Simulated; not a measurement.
Results of a calculation; reference values are marked as such.
The roentgenium ion Rg6+ is in [Rn] 5f14 6d(3/2: 4, 5/2: 1). Level of theory: Dirac Kohn-Sham, relativistic LDA (MacDonald-Vosko exchange, VWN5 correlation), spin-unpolarised, spherical densities, finite nucleus; Fermi nuclear charge, rms radius of each element as measured or else 0.836 A^(1/3) + 0.57 fm (a radial shooting solver on a logarithmic mesh with Libxc functionals). Sub-shells are occupied by j as written (lower j first in brackets). One electron is removed from 6d3/2, 5f7/2, 6d5/2, 6p3/2 in turn, with full relaxation. Which removal costs least, and what does each cost?

Answer. 6d5/2 82.593 eV; 6d3/2 86.953 eV; 6p3/2 132.05 eV; 5f7/2 150.04 eV. The 6d5/2 electron leaves first.

Timing: 5 timed runs behind this took 0.18 s of wall time each, on one thread (processor not recorded).
